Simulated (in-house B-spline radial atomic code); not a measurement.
**Ionising the lawrencium ion Lr⁶⁺ with different functionals**

Computed with an all-electron radial atomic-structure program (B-spline basis): four-component Dirac-Coulomb Hamiltonian, Fermi nucleus of rms radius 5.94651 fm, spin-restricted, spherical fractional occupations for the functionals. The ionisation energy is the difference of two self-consistent energies, [Rn] 5f11 → [Rn] 5f10, without Breit or QED terms; ε is the level of the shell that loses the electron (mean over j). The electron is taken from both j subshells in proportion to 2j + 1, so the result is a j average, not the step between ground levels.

Hybrids are left out here: with spherical fractional occupations of an open shell their exact exchange keeps a self-interaction that integer-occupation calculations don't have.

```csv
method,rung,ΔSCF (eV),-ε(5f) (eV)
LDA VWN5,LDA,103.96,93.58
relativistic LDA,LDA,104.21,93.82
LDA PW92,LDA,103.95,93.57
LDA exchange-only,LDA,101.92,91.57
PBE,GGA,103.70,93.31
PBEsol,GGA,103.73,93.34
BLYP,GGA,103.38,93.01
RPBE,GGA,103.65,93.27
PW91,GGA,103.78,93.39
BP86,GGA,103.78,93.39
AM05,GGA,103.77,93.38
OLYP,GGA,104.38,93.95
```

Problem. How do they compare with the NIST value?

Solution. NIST lists 96 eV ± 2 (tabulated theory, ground level to ground level). Errors run from +5.92 to +8.38 eV. The correlated functionals all miss on the same side by more than they spread, so the cause is common to them (Breit-QED terms, spin polarisation, the choice among j levels, multiplet and fine-structure energies, or a listed next ion that isn't the cheapest removal here) and closeness doesn't rank the functionals.

Timing: 12 timed runs behind this took 2.7 to 3.3 s of wall time each (median 2.7 s), on one thread (processor not recorded).
